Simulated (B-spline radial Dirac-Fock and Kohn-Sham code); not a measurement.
**Auger decay of the M3 hole in At⁷⁺**

System: astatine as At⁷⁺, configuration 1s2 2s2 2p6 3s2 3p6 3d10 4s2 4p6 4d10 4f14 5s2 5p6 5d10, inside a Watson sphere of charge -7 and radius 3 Å (a model of the Madelung potential; inside it an electron's potential energy is raised by 33.6 eV).

These are calculated numbers from an atomic code on a B-spline grid; the model is a relativistic independent-particle model: LDA orbitals of the hole state, radiative multipoles to third order, Auger rates from the Coulomb interaction with a continuum orbital, Dirac-Fock energies. Kinetic energies are configuration averages from the vacuum level; the two-hole energies are estimated from single-hole states.

```
transition  kinetic energy (eV)  width (meV)  share (%)
   M3-M5N5                21.36          972        9.4
   M3-M4N6                199.8          213        2.1
   M3-M4N7                204.8          309        3.0
   M3-M4O3                307.7          116        1.1
   M3-M5N6                319.1         2520       24.4
   M3-M5N7                327.1         3060       29.7
   M3-M5O1                344.5          250        2.4
   M3-M5O2                397.1          250        2.4
   M3-M5O3                428.9          294        2.8
   M3-M5O5                513.8          129        1.3
   M3-N3N3               1797.6          120        1.2
   M3-N3N4               2024.7          180        1.7
   M3-N3N5               2054.9          233        2.3
   M3-N3N6               2350.0          167        1.6
   M3-N3N7               2357.2          192        1.9
   M3-N6N7               2908.6          188        1.8
```

Coster-Kronig rates are the weakest part of this model and often come out 1.5 to 2.5 times too large. The listed channels hold 89 % of the non-radiative rate. Summed by principal shells, of 10.3 eV in all: MMN 68.6 %, MNN 16.0 %, MMO 12.1 %, MNO 3.1 %.
